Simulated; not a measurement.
BCl2 (SMILES Cl[B]Cl), doublet, at a GFN2-xTB geometry.

The program was given this input:
Input:
```yaml
crystal:
  periodic: [false, false, false]
  atoms:
    - {symbol: B, position_ang: [-0.01065557, 0.71135712, -0.06266828]}
    - {symbol: Cl, position_ang: [1.48570467, -0.08446017, -0.01439496]}
    - {symbol: Cl, position_ang: [-1.48257068, -0.12476251, 0.03282680]}
basis:
  gaussian:
    orbitals: pcseg-0.json
hamiltonian:
  xc: pbe
magnetization: {spin_polarized: true, initial_magnetization: 1}
```
The basis file holds pcseg-0 in the JSON format of the Basis Set Exchange.

**Question.** What does this run give for the <S^2>, number of basis functions, total energy?

**Answer.** 
```yaml
"<S^2>": 0.753
number_of_basis_functions: 35
total_energy: -943.6754 Eh
```
